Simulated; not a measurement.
`O[SiH2][SiH]([SiH3])S` + `[CH2]1[NH][AlH]1` → `[SiH3][N]1[CH2][AlH]1` + `O[SiH2][SiH2]S`  (cleavage of the Si–Si bond)

Isolated molecules relaxed with PBE0-D4/def2-TZVP; ΔE leaves out vibrations. CBS: MP2 limit from def2 TZ/QZ plus the TZ coupled-cluster correction, frozen cores. Functionals use def2-TZVPP. B3LYP here is the variant with VWN-RPA as its local correlation; programs differ in this. One conformer a species, not always the lowest.

Is it downhill or uphill in electronic energy at CCSD(T)/CBS, and by how much? (Best estimate.)

Computed: Downhill: ΔE = -62.8 kJ/mol.

What do these levels give: PBE-D4, PBE0-D4, B3LYP-D4, B2PLYP, r2SCAN, PBE0, B3LYP, HF/def2-TZVPP, CCSD/def2-TZVPP, CCSD(T)/def2-TZVPP, MP2/def2-QZVPP, CCSD/CBS(def2)? (Best estimate.)

The calculation gave: PBE-D4 -44.6, PBE0-D4 -49.5, B3LYP-D4 -62.3, B2PLYP -67.8, r2SCAN -59.2, PBE0 -50.8, B3LYP -64.2, HF/def2-TZVPP -82.8, CCSD/def2-TZVPP -66.3, CCSD(T)/def2-TZVPP -64.2, MP2/def2-QZVPP -70.8, CCSD/CBS(def2) -64.8 kJ/mol.

Largest T1 diagnostic among the species: 0.015.

From PBE to PBE0 (25 % exact exchange), in def2-TZVPP and without D4, ΔE moves by −5.0 kJ/mol. In def2-TZVPP, CCSD(T) changes the Hartree–Fock value by +18.6 kJ/mol (the triples alone add +2.1 kJ/mol) and MP2 changes it by +11.7 kJ/mol.

Wall times of runs on species here (7 to 13 atoms): PBE-D4/def2-TZVPP single point (4 runs), 1.4 to 4.2 s each; CCSD(T)/def2-TZVPP single point (4 runs), 11 s to 16 min each. They ran on 2 to 4 threads of Arm Neoverse V1 or Arm Neoverse V2. The hosts were shared, so the times are rough. The program was a development build.
